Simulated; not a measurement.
Excited configurations of Rn3+: one electron is placed in a higher orbital outside [Hg] 6p2. The ground configuration is [Hg] 6p3. Calculated with a radial shooting solver on a logarithmic mesh with Libxc functionals: scalar-relativistic Kohn-Sham, SCAN, spin-polarised, spherical densities, finite nucleus; open shells are filled with parallel spins first (spin-orbit coupling, left out, can overturn this in heavy ions); meta-GGA in the generalised Kohn-Sham scheme; Fermi nuclear charge, rms radius 5.6915 fm. Excitation = E - E(ground); binding = E(ion) - E, where the ion is the core of charge +4; n* = 4/sqrt(2 binding) in atomic units, and the quantum defect is n - n*.

| outer orbital | excitation (eV) | binding (eV) | quantum defect | <r> (bohr) |
|---|---|---|---|---|
| 5f | 21.169 | 19.968 | 1.698 | 2.393 |
| 6d | 17.608 | 23.529 | 2.958 | 2.973 |
| 6f | 29.561 | 11.576 | 1.663 | 5.627 |
| 7p | 23.047 | 18.090 | 3.531 | 4.469 |
| 7d | 28.331 | 12.806 | 2.877 | 5.869 |
| 7f | 33.442 | 7.695 | 1.681 | 9.251 |

The Delta-SCF ionisation energy is 41.137 eV (NIST Atomic Spectra Database: 37 eV, theoretical). Self-interaction in the functional shifts the binding energies and quantum defects, so they are the method's values and not measured ones. Open shells are spherical and high-spin; term and fine-structure splittings are not resolved. Spin-orbit splitting is averaged out at the scalar-relativistic level.

Timing: 8 timed runs behind this took 0.29 to 0.46 s of wall time each (median 0.38 s), on one thread (processor not recorded).
